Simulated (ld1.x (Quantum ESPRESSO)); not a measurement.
**Pseudopotential generation for copper: PAW, PBE, scalar-relativistic.**

ld1.x (Quantum ESPRESSO) 7.5 was run on this input:

```
&input
   title='Cu', zed=29., rel=1, dft='PBE', iswitch=3,
   config='[Ar] 3d10 4s0.5 4p0.5',
   nld=3, rlderiv=4.40, eminld=-2.0, emaxld=5.0, deld=0.02
 /
 &inputp
   pseudotype=3, lpaw=.true., tm=.true., lloc=-1, rcloc=2.45,
   nlcc=.true., new_core_ps=.true.,
   which_augfun='PSQ', rmatch_augfun_nc=.true.,
   file_pseudopw='Cu.UPF', file_wfcaegen='ae.wfc', file_wfcncgen='nc.wfc', file_beta='beta', file_chi='chi', file_wfcusgen='us.wfc'
 /
6
4S  1  0   0.50   0.00  1.80  2.35  0.0
4S  1  0   0.00   0.15  1.80  2.35  0.0
4P  2  1   0.50   0.00  3.15  4.05  0.0
4P  2  1   0.00   1.15  3.15  4.05  0.0
3D  3  2  10.00   0.00  1.00  1.35  0.0
3D  3  2   0.00   0.20  1.00  1.35  0.0
 &test
   configts(1)='3d10 4s0.5 4p0.5'
 /
```

Command:

```bash
ld1.x < Cu.in > Cu.out
```

Output (shortened: banner, matrices, multipoles, cross overlaps and the repeated all-electron block are left out):

```
Program LD1 v.7.5
     --------------------------- All-electron run ----------------------------

     Cu
     scalar relativistic calculation

     atomic number is 29.00
     dft =PBE   lsd =0 sic =0 latt =0  beta=0.20 tr2=1.0E-14
     Exchange-correlation= PBE
                           (   1   4   3   4   0   0   0)
     mesh =1199 r(mesh) = 100.25372 a.u. xmin = -7.00 dx = 0.01250
     1 Ry =  13.60569312 eV, c = 137.03599908

     n l     nl                  e(Ry)          e(Ha)          e(eV)
     1 0     1S 1( 2.00)      -650.6330      -325.3165     -8852.3132
     2 0     2S 1( 2.00)       -78.1687       -39.0844     -1063.5396
     2 1     2P 1( 6.00)       -67.4753       -33.7376      -918.0480
     3 0     3S 1( 2.00)        -8.5146        -4.2573      -115.8477
     3 1     3P 1( 6.00)        -5.3872        -2.6936       -73.2968
     3 2     3D 1(10.00)        -0.4542        -0.2271        -6.1794
     4 0     4S 1( 0.50)        -0.3981        -0.1991        -5.4169
     4 1     4P 1( 0.50)        -0.0934        -0.0467        -1.2705

     final scf error:  1.9E-15 reached in  34 iterations

     Etot =   -3309.553861 Ry,   -1654.776931 Ha,  -45028.774209 eV

     Ekin =    3358.784683 Ry,    1679.392342 Ha,   45698.593666 eV
     Encl =   -7966.690481 Ry,   -3983.345240 Ha, -108392.345887 eV
     Eh   =    1433.363959 Ry,     716.681979 Ha,   19501.910155 eV
     Exc  =    -135.012022 Ry,     -67.506011 Ha,   -1836.932143 eV

     normalization and overlap integrals

     s(1S/1S) =  1.000000  <r> =   0.0521  <r2> =    0.0037  r(max) =   0.0341
     s(2S/2S) =  1.000000  <r> =   0.2352  <r2> =    0.0653  r(max) =   0.1960
     s(2P/2P) =  1.000000  <r> =   0.2064  <r2> =    0.0523  r(max) =   0.1585
     s(3S/3S) =  1.000000  <r> =   0.7121  <r2> =    0.5867  r(max) =   0.6112
     s(3P/3P) =  1.000000  <r> =   0.7497  <r2> =    0.6656  r(max) =   0.6189
     s(3D/3D) =  1.000000  <r> =   1.0377  <r2> =    1.5299  r(max) =   0.6036
     s(4S/4S) =  1.000000  <r> =   2.8660  <r2> =    9.6992  r(max) =   2.2428
     s(4P/4P) =  1.000000  <r> =   4.8825  <r2> =   29.4740  r(max) =   3.4736

     ------------------------ End of All-electron run ------------------------

     --------------------- Generating PAW atomic setup --------------------

      Generating local potential from pseudized AE potential:
      Matching radius rcloc =   2.4500

      Local pseudo, rcloc= 2.479 Estimated cut-off energy=     3.95 Ry

      Computing core charge for nlcc:

       r > 0.36 : true rho core
      Core charge pseudized with two Bessel functions
      Integrated core pseudo-charge :  13.67
      Wfc-us  4S rcutus= 2.358  Estimated cut-off energy=     8.10 Ry
      Wfc-us  4S rcutus= 2.358  Estimated cut-off energy=     9.14 Ry
      Wfc-us  4P rcutus= 4.087  Estimated cut-off energy=     4.56 Ry
      Wfc-us  4P rcutus= 4.087  Estimated cut-off energy=     9.86 Ry
      Wfc-us  3D rcutus= 1.360  Estimated cut-off energy=    62.55 Ry
      Wfc-us  3D rcutus= 1.360  Estimated cut-off energy=    69.32 Ry

     Required augmentation: PSQ   radius:    4.050000

     Q pseudized with Bessel functions
     Expected ecutrho=     398.2568 due to l1=  2   l2=  2

     Estimated PAW energy = -212.815755 Ryd

     ------------------- End of pseudopotential generation -------------------

     Computing logarithmic derivative in   4.37748
     Computing logarithmic derivative in   4.37748
     Computing the partial wave expansion
     R is outside the sphere for l=    0 j= 0.00
     R is outside the sphere for l=    0 j= 0.00
     R is outside the sphere for l=    1 j= 0.00
     R is outside the sphere for l=    1 j= 0.00
     R is outside the sphere for l=    2 j= 0.00
     R is outside the sphere for l=    2 j= 0.00

     ---------------------- Testing the pseudopotential ----------------------

     Cu
     scalar relativistic calculation

     atomic number is 29.00   valence charge is 11.00
     dft = SLA  PW   PBX  PBC   lsd =0 sic =0 latt =0  beta=0.20 tr2=1.0E-14
     mesh =1199 r(mesh) = 100.25372 xmin = -7.00 dx = 0.01250

     n l     nl             e AE (Ry)        e PS (Ry)    De AE-PS (Ry)
     3 2     3D   1(10.00)       -0.45418       -0.45421        0.00003
     1 0     4S   1( 0.50)       -0.39813       -0.39815        0.00002
     2 1     4P   1( 0.50)       -0.09338       -0.09339        0.00001

     eps = 2.5E-16  iter =  6

     Etot =   -3309.553861 Ry,   -1654.776931 Ha,  -45028.774209 eV
     Etotps =  -212.815760 Ry,    -106.407880 Ha,   -2895.505925 eV

     Ekin =     187.541224 Ry,      93.770612 Ha,    2551.628347 eV
     Encl =    -364.947956 Ry,    -182.473978 Ha,   -4965.369899 eV
     Ehrt =      99.602957 Ry,      49.801479 Ha,    1355.167269 eV
     Ecxc =    -135.011985 Ry,     -67.505993 Ha,   -1836.931642 eV
     (Ecc =     -46.854760 Ry,     -23.427380 Ha,    -637.491492 eV)

     ---------------------- End of pseudopotential test ----------------------
```

Generation and configuration tests took about 1.5 s on one core of a shared server CPU.

Transferability test of the new file with ld1.x, input:

```
&input
   title='Cu', zed=29., rel=1, dft='PBE', iswitch=2,
   config='[Ar] 3d10 4s0.5 4p0.5'
 /
 &test
   file_pseudo='Cu.UPF', nconf=8,
   configts(1)='3d10 4s0.5 4p0.5',
   configts(2)='3d10 4s1 4p0',
   configts(3)='3d10 4s0 4p0',
   configts(4)='3d9 4s0 4p0',
   configts(5)='3d10 4s0.5 4p0',
   configts(6)='3d8 4s0 4p0',
   configts(7)='3d9 4s1 4p0',
   configts(8)='3d7 4s0 4p0'
 /
```

```bash
ld1.x < Cu.test.in > Cu.test.out
```

Pseudopotential blocks of its output, shortened (energy terms left out; the distinct warnings before each block abridged to one line each):

```
     ---------------------- Testing the pseudopotential ----------------------

     n l     nl             e AE (Ry)        e PS (Ry)    De AE-PS (Ry)
     3 2     3D   1(10.00)       -0.45418       -0.45421        0.00003
     1 0     4S   1( 0.50)       -0.39813       -0.39815        0.00002
     2 1     4P   1( 0.50)       -0.09338       -0.09339        0.00001

     eps = 2.4E-16  iter =  6

     Etot =   -3309.553861 Ry,   -1654.776931 Ha,  -45028.774209 eV
     Etotps =  -212.815760 Ry,    -106.407880 Ha,   -2895.505925 eV

     ---------------------- End of pseudopotential test ----------------------

          ---------------------- Testing the pseudopotential ----------------------

     n l     nl             e AE (Ry)        e PS (Ry)    De AE-PS (Ry)
     3 2     3D   1(10.00)       -0.37027       -0.37066        0.00040
     1 0     4S   1( 1.00)       -0.33878       -0.33858       -0.00020
     2 1     4P   1( 0.00)       -0.05121       -0.05118       -0.00003

     eps = 4.6E-15  iter = 11

     Etot =   -3309.701531 Ry,   -1654.850765 Ha,  -45030.783357 eV
     Etotps =  -212.963414 Ry,    -106.481707 Ha,   -2897.514858 eV
     dEtot_ae =      -0.147670 Ry
     dEtot_ps =      -0.147654 Ry,   Delta E=      -0.000016 Ry

     ---------------------- End of pseudopotential test ----------------------

          ---------------------- Testing the pseudopotential ----------------------

     n l     nl             e AE (Ry)        e PS (Ry)    De AE-PS (Ry)
     3 2     3D   1(10.00)       -1.00387       -1.00268       -0.00119
     1 0     4S   1( 0.00)       -0.87409       -0.87487        0.00078
     2 1     4P   1( 0.00)       -0.48142       -0.48196        0.00054

     eps = 9.7E-15  iter =  7

     Etot =   -3309.102669 Ry,   -1654.551334 Ha,  -45022.635421 eV
     Etotps =  -212.364262 Ry,    -106.182131 Ha,   -2889.362977 eV
     dEtot_ae =       0.451193 Ry
     dEtot_ps =       0.451498 Ry,   Delta E=      -0.000306 Ry

     ---------------------- End of pseudopotential test ----------------------

          Warning: n=3, l=2 expected 0 nodes, found 1
     ---------------------- Testing the pseudopotential ----------------------

     n l     nl             e AE (Ry)        e PS (Ry)    De AE-PS (Ry)
     3 2     3D   1( 9.00)       -2.17762       -2.19229        0.01467  !
     1 0     4S   1( 0.00)       -1.64243       -1.64294        0.00051
     2 1     4P   1( 0.00)       -1.12816       -1.13153        0.00337

     eps = 3.4E-15  iter =  9

     Etot =   -3307.534761 Ry,   -1653.767381 Ha,  -45001.302955 eV
     Etotps =  -210.791883 Ry,    -105.395941 Ha,   -2867.969670 eV
     dEtot_ae =       2.019100 Ry
     dEtot_ps =       2.023877 Ry,   Delta E=      -0.004777 Ry

     ---------------------- End of pseudopotential test ----------------------

          ---------------------- Testing the pseudopotential ----------------------

     n l     nl             e AE (Ry)        e PS (Ry)    De AE-PS (Ry)
     3 2     3D   1(10.00)       -0.67108       -0.67076       -0.00033
     1 0     4S   1( 0.50)       -0.59517       -0.59536        0.00019
     2 1     4P   1( 0.00)       -0.25132       -0.25142        0.00011

     eps = 3.0E-16  iter =  9

     Etot =   -3309.469123 Ry,   -1654.734561 Ha,  -45027.621283 eV
     Etotps =  -212.730992 Ry,    -106.365496 Ha,   -2894.352598 eV
     dEtot_ae =       0.084739 Ry
     dEtot_ps =       0.084768 Ry,   Delta E=      -0.000029 Ry

     ---------------------- End of pseudopotential test ----------------------

          Warning: n=2, l=1 expected 0 nodes, found 1
     ---------------------- Testing the pseudopotential ----------------------

     n l     nl             e AE (Ry)        e PS (Ry)    De AE-PS (Ry)
     3 2     3D   1( 8.00)       -3.59499       -3.66410        0.06911  !
     1 0     4S   1( 0.00)       -2.53770       -2.54923        0.01153  !
     2 1     4P   1( 0.00)       -1.91536       -1.95492        0.03955  !

     eps = 2.2E-15  iter =  8

     Etot =   -3304.666857 Ry,   -1652.333428 Ha,  -44962.283127 eV
     Etotps =  -207.885831 Ry,    -103.942915 Ha,   -2828.430820 eV
     dEtot_ae =       4.887004 Ry
     dEtot_ps =       4.929929 Ry,   Delta E=      -0.042925 Ry

     ---------------------- End of pseudopotential test ----------------------

          ---------------------- Testing the pseudopotential ----------------------

     n l     nl             e AE (Ry)        e PS (Ry)    De AE-PS (Ry)
     3 2     3D   1( 9.00)       -1.38593       -1.39848        0.01255  !
     1 0     4S   1( 1.00)       -0.99920       -0.99842       -0.00077
     2 1     4P   1( 0.00)       -0.56486       -0.56486       -0.00000

     eps = 6.6E-15  iter =  9

     Etot =   -3308.850568 Ry,   -1654.425284 Ha,  -45019.205425 eV
     Etotps =  -212.107634 Ry,    -106.053817 Ha,   -2885.871378 eV
     dEtot_ae =       0.703293 Ry
     dEtot_ps =       0.708126 Ry,   Delta E=      -0.004833 Ry

     ---------------------- End of pseudopotential test ----------------------

          ---------------------- Testing the pseudopotential ----------------------

     n l     nl             e AE (Ry)        e PS (Ry)    De AE-PS (Ry)
     3 2     3D   1( 7.00)       -5.21378       -5.38901        0.17523  !
     1 0     4S   1( 0.00)       -3.53893       -3.59531        0.05638  !
     2 1     4P   1( 0.00)       -2.81949       -2.97932        0.15983  !

     eps = 5.6E-15  iter =  8

     Etot =   -3300.278327 Ry,   -1650.139164 Ha,  -44902.574139 eV
     Etotps =  -203.379274 Ry,    -101.689637 Ha,   -2767.115983 eV
     dEtot_ae =       9.275534 Ry
     dEtot_ps =       9.436487 Ry,   Delta E=      -0.160953 Ry

     ---------------------- End of pseudopotential test ----------------------
```
